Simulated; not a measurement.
`N[CH]([AlH2])[SiH3]` + `[CH2]1[NH][AlH]1` → `[AlH2][N]1[CH2][AlH]1` + `NC[SiH3]`  (ligand exchange at the Al–C bond)

Calculated with an electronic-structure code (gas phase, PBE0-D4/def2-TZVP geometries, no zero-point term in ΔE). CCSD(T)/CBS is the MP2 limit (def2-TZVPP, def2-QZVPP) plus CCSD(T) − MP2 in def2-TZVPP, frozen cores. DFT in def2-TZVPP. B3LYP here is the variant with VWN-RPA as its local correlation; programs differ in this. One conformer a species, not always the lowest.

Problem. Is it downhill or uphill in electronic energy at CCSD(T)/CBS, and by how much? (Estimate.)

Solution. The calculation gave: Downhill: ΔE = -1.16 eV.

Problem. What do these levels give: PBE-D4, B3LYP-D4, B2PLYP, r2SCAN, MP2/def2-TZVPP, HF/CBS(def2)? (An estimate is asked.)

Solution. Computed: PBE-D4 -1.06, B3LYP-D4 -1.17, B2PLYP -1.22, r2SCAN -1.15, MP2/def2-TZVPP -1.22, HF/CBS(def2) -1.32 eV.

Largest T1 diagnostic among the species: 0.015.

In def2-TZVPP, CCSD(T) changes the Hartree–Fock value by +0.12 eV (the triples alone add +0.01 eV) and MP2 changes it by +0.10 eV.

Wall-clock times of runs on species here (7 to 12 atoms): PBE-D4/def2-TZVPP single point (4 runs), 1.4 to 3.1 s each on 2 to 4 threads; PBE0-D4/def2-TZVP vibrational analysis (3 runs), 42 s to 2.3 min each on 2 threads. They ran on Arm Neoverse V1 or Arm Neoverse V2. The hosts were shared, and the program was a development build.
